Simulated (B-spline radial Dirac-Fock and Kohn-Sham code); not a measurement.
## Magnetic form factor of the 5d shell of Th¹⁷⁺

System: the Th¹⁷⁺ ion, configuration [Xe] 4f14 5d5.

Input of the calculation (task.json; shells as n, l, electrons):

```json
{"items": [{
  "Z": 90,
  "q": 17,
  "cfg": [[1, 0, 2], [2, 0, 2], [2, 1, 6], [3, 0, 2], [3, 1, 6], [3, 2, 10], [4, 0, 2], [4, 1, 6], [4, 2, 10], [4, 3, 14], [5, 0, 2], [5, 1, 6], [5, 2, 5]],
  "A": 232,
  "rrms": 5.7848,
  "do": ["scatter"],
  "s": [0.0, 0.04, 0.05, 0.06, 0.07, 0.09, 0.11, 0.14, 0.17, 0.21, 0.26, 0.32, 0.39, 0.48, 0.59, 0.73, 0.9, 1.11, 1.37, 1.69, 2.08, 2.56, 3.15],
  "pz": [0, 0.1, 0.2, 0.3, 0.4, 0.5, 0.6, 0.8, 1.0, 1.2, 1.4, 1.6, 1.8, 2.0, 2.5, 3.0, 4.0, 5.0, 7.0, 10.0, 15.0, 20.0, 30.0, 40.0, 60.0, 100.0],
  "hv_scatter": [1000, 5000, 8047.8, 10000, 17479.3, 30000, 50000, 200000]
}]}
```

Launch: `python xray_run.py task.json out`

The computed values come from a radial finite-basis atomic code: relativistic Hartree-Fock (Dirac-Fock) wave functions, averaged over the configuration. ⟨j_K⟩ is the integral of the 5d radial density with the spherical Bessel function j_K(4πsr), s = sin θ/λ.

```
s (Å⁻¹)     ⟨j0⟩     ⟨j2⟩    ⟨j4⟩
      0   1.0000   0.0000  0.0000
   0.04   0.9906   0.0037  0.0000
   0.05   0.9854   0.0058  0.0000
   0.06   0.9790   0.0084  0.0000
   0.07   0.9715   0.0113  0.0000
   0.09   0.9533   0.0185  0.0001
   0.11   0.9309   0.0273  0.0003
   0.14   0.8901   0.0431  0.0007
   0.17   0.8416   0.0614  0.0014
   0.21   0.7670   0.0888  0.0032
   0.26   0.6626   0.1252  0.0070
   0.32   0.5292   0.1676  0.0145
   0.39   0.3763   0.2086  0.0277
   0.48   0.2050   0.2393  0.0509
   0.59   0.0571   0.2375  0.0838
   0.73  -0.0286   0.1853  0.1192
    0.9  -0.0273   0.0949  0.1336
   1.11   0.0217   0.0138  0.1064
   1.37   0.0491  -0.0110  0.0475
```

Radial moments of the shell: ⟨r²⟩ = 0.7990, ⟨r⁴⟩ = 0.9026, ⟨r⁶⟩ = 1.337 in powers of bohr.
